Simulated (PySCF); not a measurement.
The aim was a calculation of C2H6FSb (SMILES [CH3][Sb]([CH3])[F]), singlet, at a GFN2-xTB geometry (all electrons, no relativity) with CASSCF(6,4)/STO-3G (PySCF).

Input for PySCF:
```python
from pyscf import gto, scf, mcscf
import numpy

mol = gto.Mole()
mol.atom = '''
    Sb   -0.047521   -0.063075    0.423837
    F    -0.980307   -1.202355   -0.971228
    C    -0.639744    1.726690   -0.642519
    H    -0.624117    1.500610   -1.701861
    H     0.057313    2.525968   -0.419745
    H    -1.638404    2.024865   -0.348828
    C     1.819869   -0.250266   -0.666153
    H     1.961873    0.611385   -1.307201
    H     1.757784   -1.147838   -1.268142
    H     2.651163   -0.335531    0.023160
'''
mol.basis = 'sto-3g'
mol.charge = 0
mol.spin = 0
mol.verbose = 4
mol.build()

mf = scf.RHF(mol)
mf.kernel()
mc = mcscf.CASSCF(mf, 49, 6)
mc.fix_spin_(ss=0.0)
mc.kernel()
occ = numpy.linalg.eigvalsh(mc.fcisolver.make_rdm1(mc.ci, mc.ncas, mc.nelecas))[::-1]
ss = mc.fcisolver.spin_square(mc.ci, mc.ncas, mc.nelecas)[0]
print('natural occupations', occ.round(4), ' <S^2>', round(ss, 4))
```

Output, abridged:

```

******** <class 'pyscf.scf.hf.RHF'> ********
method = RHF
initial guess = minao
damping factor = 0
level_shift factor = 0
DIIS = <class 'pyscf.scf.diis.CDIIS'>
diis_start_cycle = 1
diis_space = 8
diis_damp = 0
SCF conv_tol = 1e-09
SCF conv_tol_grad = None
SCF max_cycles = 50
direct_scf = True
direct_scf_tol = 1e-13
Set gradient conv threshold to 3.16228e-05
Initial guess from minao.
init E= -6408.9280782102
  HOMO = -0.500236886543223  LUMO = -0.252415951159392  gap/eV = 6.74355
cycle= 1 E= -6427.5743727462  delta_E= -18.6  |g|= 0.449  |ddm|= 3.63
  HOMO = -0.147063054585153  LUMO = 0.328404370059201  gap/eV = 12.93813
cycle= 2 E= -6427.69824541297  delta_E= -0.124  |g|= 0.133  |ddm|=  1.1
  HOMO = -0.231858303667211  LUMO = 0.288098142568966  gap/eV = 14.14874
cycle= 3 E= -6427.70589734036  delta_E= -0.00765  |g|= 0.0324  |ddm|= 0.256
  HOMO = -0.246368527676438  LUMO = 0.279437108354412  gap/eV = 14.30790
cycle= 4 E= -6427.70670230428  delta_E= -0.000805  |g|= 0.00774  |ddm|= 0.0872
  HOMO = -0.246924007025684  LUMO = 0.278739008229935  gap/eV = 14.30402
cycle= 5 E= -6427.70675207783  delta_E= -4.98e-05  |g|= 0.00126  |ddm|= 0.0255
  HOMO = -0.246643736376247  LUMO = 0.278735498585986  gap/eV = 14.29630
cycle= 6 E= -6427.70675331102  delta_E= -1.23e-06  |g|= 0.000229  |ddm|= 0.0037
  HOMO = -0.246664773475208  LUMO = 0.278772918321365  gap/eV = 14.29789
cycle= 7 E= -6427.70675336003  delta_E= -4.9e-08  |g|= 3.53e-05  |ddm|= 0.000807
  HOMO = -0.246657212346305  LUMO = 0.27877154717468  gap/eV = 14.29764
cycle= 8 E= -6427.70675336119  delta_E= -1.16e-09  |g|= 7.6e-06  |ddm|= 0.000123
  HOMO = -0.246657183867571  LUMO = 0.27877229507612  gap/eV = 14.29766
cycle= 9 E= -6427.70675336128  delta_E= -8.91e-11  |g|= 2.86e-06  |ddm|= 2.85e-05
  HOMO = -0.246657116062766  LUMO = 0.278772349708884  gap/eV = 14.29766
Extra cycle  E= -6427.70675336127  delta_E= 1.46e-11  |g|= 1.74e-06  |ddm|= 7.31e-06
converged SCF energy = -6427.70675336127
Traceback (most recent call last):
  File "input.py", line 27, in <module>
  File "site-packages/pyscf/mcscf/mc1step.py", line 870, in kernel
  File "site-packages/pyscf/mcscf/casci.py", line 878, in check_sanity
AssertionError
```

Q: Diagnose this run.

A: The active space reaches past the basis. The run stops with an error: `AssertionError`. Mend: 4 orbitals.
```diff
 mf.kernel()
-mc = mcscf.CASSCF(mf, 49, 6)
+mc = mcscf.CASSCF(mf, 4, 6)
 mc.fix_spin_(ss=0.0)
```
The mended run converges to -6427.74146 Eh.
